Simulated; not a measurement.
Relaxation of a periodic cell of 21 atoms, B9H2SN9 (surface hBN monolayer, adsorbate H2S), to a largest force component of 0.03 eV/Å in at most 60 steps.

Method: DFT PBE-D3(BJ), scalar-relativistic, plane waves, PAW. Settings: PAW set soft_1, cutoff 420 eV, k mesh 2x2x1, gaussian smearing 0.05 eV, no spin polarisation.

```xyz
21
Lattice="7.5300 0.0000 0.0000 -3.7650 6.5212 0.0000 0.0000 0.0000 12.0000" Properties=species:S:1:pos:R:3:forces:R:3
B 0.000 0.000 1.000 0.16 0.00 0.05
N 1.255 0.725 1.000 -0.19 -0.08 0.02
B -1.255 2.174 1.000 0.87 0.05 -1.61
N 0.000 2.898 1.000 -0.48 -0.04 0.29
B -2.510 4.347 1.000 0.40 0.37 -1.70
N -1.255 5.072 1.000 0.01 -0.24 0.35
B 2.510 0.000 1.000 0.23 0.15 -0.03
N 3.765 0.725 1.000 -0.10 -1.26 -1.13
B 1.255 2.174 1.000 0.47 0.10 -0.05
N 2.510 2.898 1.000 -1.35 0.57 -1.31
B 0.000 4.347 1.000 0.01 0.15 0.04
N 1.255 5.072 1.000 0.03 0.05 0.06
B 5.020 0.000 1.000 -0.33 -0.24 -0.38
N 6.275 0.725 1.000 0.02 0.05 0.12
B 3.765 2.174 1.000 -1.44 -0.82 1.81
N 5.020 2.898 1.000 4.03 3.07 -7.70
B 2.510 4.347 1.000 -0.23 -0.24 -0.21
N 3.765 5.072 1.000 -0.13 0.09 0.19
S 4.427 2.608 2.760 -2.73 -1.38 9.23
H 4.796 1.337 2.960 0.04 -0.34 1.34
H 5.667 3.070 2.960 0.74 -0.01 0.62
```

Task: Where does it end, and by what steps?

Result: The forces met the threshold. The force dipped under the threshold on the way, but the program's further checks kept it going. Limits of this set-up: slab without dipole correction. After 26 steps the energy has fallen by 5.965 eV; S19 moved furthest, 1.87 Å. The start is strongly strained (largest force component 9 eV/Å), so its close contacts needn't be bonds. Parted: B15–S19, N16–S19.

```tsv
step	energy less start (eV)	largest force component (eV/Å)	accepted
0	0.0000	9.228	yes
1	-2.4565	6.785	yes
2	-4.0577	3.613	yes
3	-4.7113	2.166	yes
4	-5.2025	1.774	yes
5	-5.5727	0.927	yes
6	-5.7785	0.886	yes
7	-5.8947	0.480	yes
8	-5.9384	0.245	yes
9	-5.9544	0.038	yes
10	-5.9560	0.205	yes
11	-5.9571	0.163	yes
12	-5.9383	1.021	no
13	-5.9592	0.007	yes
14	-5.9567	0.457	no
15	-5.9600	0.041	yes
16	-5.9609	0.068	yes
17	-5.9620	0.102	yes
18	-5.9627	0.236	yes
19	-5.9638	0.085	yes
20	-5.9639	0.027	yes
21	-5.9639	0.027	yes
22	-5.9646	0.034	yes
23	-5.9651	0.094	yes
24	-5.9654	0.032	yes
25	-5.9654	0.002	yes
26	-5.9655	0.010	yes
```

```xyz
21
Lattice="7.5300 0.0000 0.0000 -3.7650 6.5212 0.0000 0.0000 0.0000 12.0000" Properties=species:S:1:pos:R:3
B 0.076 0.076 0.841
N 1.331 0.801 0.842
B -1.178 2.249 0.839
N 0.076 2.974 0.842
B -2.435 4.425 0.841
N -1.179 5.148 0.845
B 2.584 0.076 0.841
N 3.841 0.801 0.843
B 1.331 2.250 0.841
N 2.586 2.975 0.835
B 0.076 4.423 0.843
N 1.331 5.148 0.842
B 5.097 0.076 0.839
N 6.351 0.801 0.835
B 3.839 2.251 0.835
N 5.096 2.975 0.843
B 2.586 4.424 0.841
N 3.841 5.148 0.842
S 4.504 1.882 4.482
H 4.035 1.041 3.533
H 4.987 2.718 3.536
```

Whether the end is a true minimum wasn't checked by a vibrational analysis.

Run time: 3.1 min on 1 thread of Arm Neoverse V2 (shared host), peak memory 0.73 GiB.
